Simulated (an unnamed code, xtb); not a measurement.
Relative energy of two structures of F3H2SbSn

Structure I: `[F][SbH][SnH]([F])[F]`, a singlet. Structure II: a singlet given by its coordinates. Both are isolated molecules in the gas phase, relaxed with BLYP-D3(BJ)/def2-SVP; the shapes shown needn't be the lowest conformers.

I (Å):

```yaml
atoms:
  - { symbol: F, position_ang: [-3.7201, 0.1321, -2.8522] }
  - { symbol: F, position_ang: [-0.7059, 0.2423, -0.5944] }
  - { symbol: F, position_ang: [-3.0056, 0.5022, 1.4329] }
  - { symbol: Sb, position_ang: [-4.0277, 1.9230, -2.0869] }
  - { symbol: Sn, position_ang: [-2.0762, 1.5125, 0.0195] }
  - { symbol: H, position_ang: [-2.7504, 2.7179, -2.9916] }
  - { symbol: H, position_ang: [-1.1950, 2.7591, 0.8729] }
```

II (Å):

```
atom    x (Å)    y (Å)    z (Å)
   F   0.5314   2.5889  -0.5577
   F  -1.3571  -0.8443   0.2377
   F  -0.0950  -0.0979  -1.6179
  Sb   1.4899   0.8661  -0.6654
  Sn   0.2792  -0.3618   1.8336
   H   1.2061  -1.8194   1.2374
   H  -0.9215  -0.5672  -0.6481
```

Close contacts (Å): F1–Sb4 1.97, F2–Sn5 2.34, F3–Sb4 2.09, Sb4–Sn5 3.04, F2–H7 1.03, Sn5–H6 1.83.

Estimate E(II) − E(I) at the level CCSD(T)/def2-SVP + ΔMP2/def2-TZVPP.

Calculated at CCSD(T)/def2-SVP + ΔMP2/def2-TZVPP: E(II) − E(I) = +0.174 eV, so structure I lies lower.

How the difference moves with the method:

| level | geometry | E(II) − E(I) (eV) | departure from the last row (eV) | job, with rough time for the two |
| --- | --- | --- | --- | --- |
| BLYP-D3(BJ)/def2-SVP | BLYP-D3(BJ)/def2-SVP | −0.196 | −0.370 | optimisation, 41 s |
| HF/def2-SVP | BLYP-D3(BJ)/def2-SVP | +0.312 | +0.138 | part of the CCSD(T) run |
| MP2/def2-SVP | BLYP-D3(BJ)/def2-SVP | +0.316 | +0.141 | part of the CCSD(T) run |
| CCSD(T)/def2-SVP | BLYP-D3(BJ)/def2-SVP | +0.205 | +0.030 | single point |
| CCSD(T)/def2-SVP + ΔMP2/def2-TZVPP | BLYP-D3(BJ)/def2-SVP | +0.174 |  | single point, 48 s |

BLYP-D3(BJ)/def2-SVP puts the two in the other order. The largest departure from CCSD(T)/def2-SVP + ΔMP2/def2-TZVPP is that of BLYP-D3(BJ)/def2-SVP, 0.370 eV. Levels run at GFN2-xTB geometries aren't shown. The last row adds to CCSD(T) the change of the MP2 difference between the two basis sets, here −0.030 eV.

With harmonic frequencies from BLYP-D3(BJ)/def2-SVP (ideal gas, rigid rotor, one conformer each, 298.15 K, 1 atm): on the last row, ΔE + ΔZPE = +0.240 eV. A mode under 50 cm⁻¹ makes harmonic enthalpies and free energies unreliable, so none is given.

The correlated steps freeze 11 core orbitals; the filled d shell of Sb and Sn is correlated, in a basis made for valence electrons. Atoms past krypton carry core potentials in the def2 sets and no spin–orbit term is included. Codes used: unnamed code; the last row on 2 threads of Intel(R) Xeon(R) Platinum 8488C (Sapphire Rapids) on a shared host.

Timing: 12 timed runs behind this (inputs of 7 atoms), on 2 threads of Intel Xeon Platinum 8488C (Sapphire Rapids). The machines were shared with other jobs. The unnamed code was a development build.
